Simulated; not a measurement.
The numbers below are computed, except where a source is named.
Species: Fr V. Configuration: [Hg] 6p3.

Code: a radial shooting solver on a logarithmic mesh with Libxc functionals. Model: scalar-relativistic Kohn-Sham, BLYP, spin-polarised, spherical densities, point nucleus; open shells are filled with parallel spins first (spin-orbit coupling, left out, can overturn this in heavy ions).

Energy parts (hartree):
total: -24256.1766
kinetic: 27952.6301
electron-nucleus: -60830.1133
Hartree: 9049.0979
exchange-correlation: -427.7913

Orbitals (lengths in bohr, moments of r in powers of bohr):
orbital	occ.	eigenvalue (hartree)	<r>	<1/r>
1s up	1	-3728.967	0.01479	111.6
1s down	1	-3728.964	0.01479	111.6
2s up	1	-683.3896	0.06218	26.25
2s down	1	-683.3879	0.06218	26.25
2p up	3	-577.6396	0.05719	22.50
2p down	3	-577.6368	0.05719	22.50
3s up	1	-169.6879	0.1604	9.709
3s down	1	-169.6856	0.1604	9.709
3p up	3	-139.9008	0.1635	8.639
3p down	3	-139.8983	0.1635	8.639
3d up	5	-111.8927	0.1484	8.065
3d down	5	-111.8903	0.1484	8.065
4s up	1	-42.17363	0.3501	4.212
4s down	1	-42.16980	0.3501	4.212
4p up	3	-32.42896	0.3751	3.747
4p down	3	-32.42494	0.3751	3.747
4d up	5	-21.89578	0.3914	3.380
4d down	5	-21.89133	0.3913	3.381
4f up	7	-10.46100	0.3971	3.019
4f down	7	-10.45618	0.3970	3.020
5s up	1	-9.63257	0.7490	1.844
5s down	1	-9.62215	0.7489	1.844
5p up	3	-6.75068	0.8466	1.591
5p down	3	-6.74019	0.8459	1.592
5d up	5	-3.58517	1.029	1.277
5d down	5	-3.56645	1.023	1.283
6s up	1	-2.45097	1.684	0.7715
6s down	1	-2.37581	1.676	0.7788
6p up	3	-1.77036	2.007	0.6373
6p down	0	-1.68853	2.022	0.6346

The highest occupied level is 6p up at -48.174 eV. The density falls to 0.001 e/bohr^3 at r = 3.56 bohr. Summed over all electrons, <r^2> = 43.96 bohr^2, which gives a Langevin (diamagnetic) susceptibility term of -34.8 x 10^-6 cm^3/mol.

Time and hardware: the calculation behind this needed 0.43 s of wall time on one thread (processor not recorded).
